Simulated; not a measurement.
Fr+, 86 electrons, occupied as [Rn] (the NIST ground configuration).

Method: scalar-relativistic Kohn-Sham, PBE, spin-unpolarised, spherical densities, point nucleus; computed with a radial shooting solver on a logarithmic mesh with Libxc functionals.

Energy parts (Ry):
| part | energy |
|---|---|
| total | -48516.9041 |
| kinetic | 55907.4415 |
| electron-nucleus | -121885.6179 |
| Hartree | 18316.7977 |
| exchange-correlation | -855.5255 |

Orbitals (lengths in bohr, moments of r in powers of bohr):
orbital  occ.  eigenvalue (Ry)   <1/r>      <r>      <r^2>
1s          2        -7454.649   111.6  0.01479  0.0003051
2s          2        -1364.036   26.25  0.06218   0.004594
2p          6        -1152.513   22.50  0.05719   0.004006
3s          2        -336.7611   9.709   0.1604    0.02945
3p          6        -277.1766   8.639   0.1635    0.03102
3d         10        -221.1622   8.064   0.1484    0.02575
4s          2        -81.77382   4.211   0.3501     0.1382
4p          6        -62.28107   3.747   0.3751     0.1597
4d         10        -41.20961   3.380   0.3914     0.1764
4f         14        -18.33706   3.019   0.3972     0.1863
5s          2        -16.69129   1.842   0.7497     0.6283
5p          6        -10.94045   1.588   0.8475     0.8069
5d         10         -4.62471   1.272    1.034      1.221
6s          2         -2.47983  0.7382    1.760      3.472
6p          6         -1.27994  0.5705    2.236      5.659

The highest occupied level is 6p at -17.415 eV. The density falls to 0.001 e/bohr^3 at r = 4.20 bohr.

The run behind this took 0.19 s of wall time on one thread (processor not recorded).
